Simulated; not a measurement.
A structure relaxed at PBE-D4/def2-SVP, charge 0, singlet:

```xyz
42

C    -4.636    2.039    2.613
C    -3.724    0.828    2.414
C    -2.294    1.208    2.018
C    -1.340    0.028    1.845
N    -1.740   -0.881    0.758
C    -2.274   -2.145    0.889
C    -2.321   -2.698   -0.369
N    -1.818   -1.755   -1.245
C    -1.495   -1.958   -2.657
C    -1.457   -0.667   -0.540
H    -4.250    2.708    3.410
H    -5.663    1.736    2.899
H    -4.712    2.643    1.685
H    -3.692    0.224    3.349
H    -4.159    0.159    1.638
H    -2.303    1.811    1.082
H    -1.850    1.871    2.791
H    -0.310    0.357    1.590
H    -1.292   -0.590    2.762
H    -2.559   -2.555    1.862
H    -2.658   -3.682   -0.708
H    -2.002   -1.192   -3.276
H    -1.842   -2.962   -2.959
H    -0.391   -1.863   -2.757
H    -0.913    0.203   -0.926
O     1.321   -1.025   -1.912
S     1.524   -0.832   -0.439
O     1.159    0.547    0.051
O     1.024   -1.944    0.425
C     3.399   -0.903   -0.214
F     3.697   -0.499    1.043
F     3.785   -2.195   -0.355
C     4.258   -0.077   -1.222
F     4.158   -0.633   -2.449
F     5.558   -0.190   -0.805
C     3.940    1.446   -1.341
F     2.821    1.614   -2.079
F     3.761    1.981   -0.109
C     5.077    2.268   -2.034
F     4.606    3.493   -2.332
F     6.136    2.408   -1.224
F     5.473    1.675   -3.173
```

(1) Give its formula, name or SMILES.

(2) Summarise the bond lengths by kind (pairs closer than 1.2 times the sum of covalent radii, bridged metal pairs left out).

Answers

(1) 1-butyl-3-methylimidazolium nonaflate (C₁₂H₁₅F₉N₂O₃S).

(2) 9 × C–F 1.34 to 1.37 Å; 7 × C–C 1.38 to 1.57 Å; 6 × C–N 1.34 to 1.47 Å; 3 × O–S 1.49 to 1.51 Å; 1 × C–S 1.89 Å; 15 × C–H 1.09 to 1.11 Å.

Single mean-field runs in def2-SVP are fitted with def2-universal-jkfit.

Time and hardware: the PBE-D4/def2-SVP relaxation behind this (42 atoms in its input) needed 72 s of wall time on one NVIDIA H100 GPU, with 2 threads of AMD EPYC 7R13. Launch command: `dft run in.yaml --threads 2 --pin off --events-out ev --progress --plain --max-ram 32768MiB --backend cuda --devices 0, --max-vram 18GiB`. The host and GPU were shared, and the program was a development build.
